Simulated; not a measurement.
Q: All-electron atom: Ra2+ in [Rn] (the NIST ground configuration). All-electron calculation, scalar-relativistic Kohn-Sham, PBEsol, spin-unpolarised, spherical densities, finite nucleus; Fermi nuclear charge, rms radius 5.7211 fm; hard spherical wall at 2 bohr. Program: a radial shooting solver on a logarithmic mesh with Libxc functionals. Some entries of the table are withheld. Estimate them.

orbital  occ.  eigenvalue (hartree)  <r^2> (bohr^2)  r(max) (bohr)
1s          2             -3822.830       0.0002965       0.008788
2s          2             -700.9471        0.004456        0.05168
2p          6             -590.6881        0.003898        0.04365
3s          2             -172.3988         0.02856         0.1460
3p          6             -141.4107         0.03015         0.1476
3d         10             -112.5625         0.02504         0.1205
4s          2             -40.88197          0.1338         0.3262
4p          6             -30.75186          0.1550         0.3467
4d         10             -19.90194          0.1712         0.3508
4f         14              -8.16900             (1)         0.3087
5s          2              -7.35900          0.6171         0.6940
5p          6              -4.41980          0.7903         0.7751
5d         10              -1.17626           1.064         0.9024
6s          2               0.73570           1.694          1.361
5f          0               2.01370           1.422          1.159
6p          6               2.21631             (2)          1.439
6d          0               4.41641           1.696          1.515
7s          0               8.79180           1.690          1.656

A: 
(1) 4f <r^2> (bohr^2): 0.1805
(2) 6p <r^2> (bohr^2): 1.743

Run time: the calculation behind this took 0.14 s of wall time on one thread (processor not recorded).
